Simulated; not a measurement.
Species: SbCl, charge 0, multiplicity 3. SMILES: [Sb][Cl]
Geometry: optimised at B3LYP-D3(BJ)/def2-TZVP.

Property: vertical ionisation energy (to the doublet state of charge +1; each state is the SCF solution reached for its spin), in eV. Frozen core in correlated methods unless marked; unrestricted references for open shells; no spin-orbit coupling. The frozen core is the preceding noble-gas configuration, with the filled d and f shells of earlier blocks. Past Kr the def2 sets carry scalar-relativistic core potentials. CBS marks a two-point X^-3 extrapolation of the correlation energy; Hartree-Fock from the larger set.

CCSD(T)/CBS(def2-TZVPPD,def2-QZVPPD) gives 8.74 eV.

Question: Another calculation gave 8.75 eV. Which level was it?
(A) CAM-B3LYP/def2-TZVPD
(B) PBE/def2-TZVPD
(C) SVWN5/def2-TZVPD

Answer: A, CAM-B3LYP/def2-TZVPD. The others give 8.63 (SVWN5), 8.50 (PBE) eV.
